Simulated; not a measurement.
All-electron atom: U I in [Rn] 5f3.5 6d0.5 7s2 (fractional occupations, a model configuration). Method: scalar-relativistic Kohn-Sham, BLYP, spin-unpolarised, spherical densities, finite nucleus; Fermi nuclear charge, rms radius 5.8571 fm; computed with a radial shooting solver on a logarithmic mesh with Libxc functionals.

Normalised radial functions P(r) = r R(r), r in bohr:

r              6s       5f
0.001036   0.0674   0.0000
0.001427   0.0816   0.0000
0.001981   0.0974   0.0000
0.002728   0.1125   0.0000
0.003757   0.1247   0.0000
0.005173   0.1296   0.0000
0.007124   0.1207   0.0000
0.009811   0.0903   0.0001
0.01351    0.0319   0.0003
0.01861   -0.0528   0.0010
0.02583   -0.1458   0.0031
0.03557   -0.1942   0.0088
0.04899   -0.1378   0.0234
0.06746    0.0434   0.0573
0.0929     0.2408   0.1247
0.1279     0.2248   0.2333
0.1762    -0.0982   0.3567
0.2426    -0.3778   0.4101
0.3368    -0.1107   0.2752
0.4638     0.4499  -0.0733
0.6388     0.4326  -0.5058
0.8797    -0.3289  -0.7991
1.211     -0.9522  -0.8311
1.668     -0.8601  -0.6660
2.297     -0.4118  -0.4383
3.164     -0.1080  -0.2479
4.392     -0.0134  -0.1212
6.048     -0.0007  -0.0519
8.329     0.0000  -0.0180
11.47     0.0000  -0.0046

6s: eigenvalue -46.257 eV, 5 radial nodes at r = 0.0154, 0.0633, 0.163, 0.358, 0.780 bohr, <r> = 1.48 bohr, 90 % of the charge inside 2.10 bohr. 5f: eigenvalue -1.773 eV, 1 radial node at r = 0.438 bohr, <r> = 1.57 bohr, 90 % of the charge inside 2.64 bohr.

The calculation behind this took 0.24 s (wall time) on one thread (processor not recorded).
